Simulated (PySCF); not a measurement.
Isomers of C7H13NSi, one GFN2-xTB conformer each. Single-point energies are computed at PBE0/pcSseg-1 (PySCF, gas phase, no added dispersion term), electronic only.

Problem. Rank them by PBE0/pcSseg-1 energy, lowest first (kcal/mol).
A. `[CH2:1]=[C:2]1[CH2:3][CH2:4]/[C:5]1=[CH:6]\[CH2:7][SiH2:8][NH2:9]` with C5–C6–C7–Si8 100°, C6–C7–Si8–N9 -55°, C7–Si8–N9–H 180° and 41°
B. `[CH2:1]=[C:2]([SiH2:3]/[N:4]=[CH:5]/[CH3:6])[CH:7]1[CH2:8][CH2:9]1` with C1–C2–Si3–N4 15°, C2–Si3–N4–C5 -122°, C1–C2–C7–C8 150°
C. `[N:1]#[C:2][C@@H:3]([SiH3:4])[CH2:5][CH:6]1[CH2:7][CH2:8][CH2:9]1` with C2–C3–C5–C6 64°, C3–C5–C6–C7 71°, C5–C6–C7–C8 131°, C6–C7–C8–C9 -12°, C7–C8–C9–C6 12°, C5–C6–C9–C8 -132°
D. `[CH:1]#[C:2][CH2:3][C@H:4]([CH2:5][CH:6]=[CH2:7])[NH:8][SiH3:9]` with C2–C3–C4–C5 61°, C3–C4–C5–C6 175°, C4–C5–C6–C7 121°, C3–C4–N8–Si9 -141°
E. `[H]/[N:1]=[CH:2]/[C@@H:3]([CH:4]1[CH2:5][CH2:6]1)[C@H:7]1[CH2:8][SiH2:9]1` with N1–C2–C3–C4 119°, C2–C3–C4–C5 -75°, C2–C3–C7–C8 -51°
F. `[CH2:1]=[C:2]1[CH2:3][CH2:4]/[C:5]1=[CH:6]/[CH2:7][SiH2:8][NH2:9]` with C5–C6–C7–Si8 94°, C6–C7–Si8–N9 -68°, C7–Si8–N9–H 34° and 176°
G. `[CH3:1]/[N:2]=[CH:3]\[CH2:4]/[C:5]([CH3:6])=[C:7]1/[CH2:8][SiH2:9]1` with N2–C3–C4–C5 -168°, C3–C4–C5–C6 75°
H. `[CH:1]#[C:2][C@@H:3]1[CH2:4][Si@@H:5]([NH2:6])[CH2:7][C@H:8]1[CH3:9]` with C4–Si5–N6–H -63° and 163°, C2–C3–C4–Si5 -159°, C3–C4–Si5–N6 -102°, C4–Si5–C7–C8 16°, Si5–C7–C8–C9 -162°

Solution. H (0.0), A (6.6), F (7.2), C (11.7), B (18.2), D (40.9), E (43.1), G (44.3).

As drawn, the lowest has a C≡C bond and an N–H bond, which the highest lacks; the highest has a three-membered ring, a C=N bond and a C=C bond outside aromatic rings, which the lowest lacks. Neighbours under 2.5 kcal/mol apart (C=C1CC/C1=C\C[SiH2]N and C=C1CC/C1=C/C[SiH2]N; C#CC[C@H](CC=C)N[SiH3] and [H]/N=C/[C@@H](C1CC1)[C@H]1C[SiH2]1; [H]/N=C/[C@@H](C1CC1)[C@H]1C[SiH2]1 and C/N=C\C/C(C)=C1/C[SiH2]1) can change places with a better method, another conformer or zero-point energy. C=C1CC/C1=C\C[SiH2]N and C=C1CC/C1=C/C[SiH2]N are stereoisomers, 0.6 kcal/mol apart in the conformers taken. GFN2-xTB itself gives, in the same order: 5.3, 2.3, 2.6, 0.0, 10.1, 18.8, 42.5, 38.8. GFN2-xTB puts N#C[C@@H]([SiH3])CC1CCC1 lowest instead; measured from each level's own lowest isomer, the values differ by up to 22.1 kcal/mol (C#CC[C@H](CC=C)N[SiH3]: 18.8 against 40.9).

Problem. Which frontier levels, dipoles and rotational constants go with these structures?

Solution. 
```tsv
SMILES	HOMO (eV, PBE0/pcSseg-1)	LUMO (eV)	dipole (D)	A, B, C (MHz)
C#C[C@@H]1C[Si@@H](N)C[C@H]1C	-7.26	0.96	1.87	2317, 944.9, 739.3
C=C1CC/C1=C\C[SiH2]N	-6.12	-0.90	0.67	2610, 711.3, 680.7
C=C1CC/C1=C/C[SiH2]N	-6.17	-0.95	1.08	2423, 834.9, 732.2
N#C[C@@H]([SiH3])CC1CCC1	-8.33	0.19	3.92	2392, 713.2, 620.9
C=C([SiH2]/N=C/C)C1CC1	-6.76	-0.41	1.29	3614, 632.1, 574.4
C#CC[C@H](CC=C)N[SiH3]	-6.66	0.21	0.72	1538, 970.0, 716.3
[H]/N=C/[C@@H](C1CC1)[C@H]1C[SiH2]1	-6.75	-0.06	1.66	2161, 926.1, 721.0
C/N=C\C/C(C)=C1/C[SiH2]1	-6.59	-0.26	1.80	2482, 635.8, 543.0
```

Timing: 8 timed runs behind this (PBE0/pcSseg-1 NMR shielding; inputs of 22 atoms) took 90 s to 2.6 min of wall time each (median 1.8 min), on one thread of Arm Neoverse N1 or Intel Xeon at 2.5 GHz. The hosts were shared with other jobs, which can slow a run.
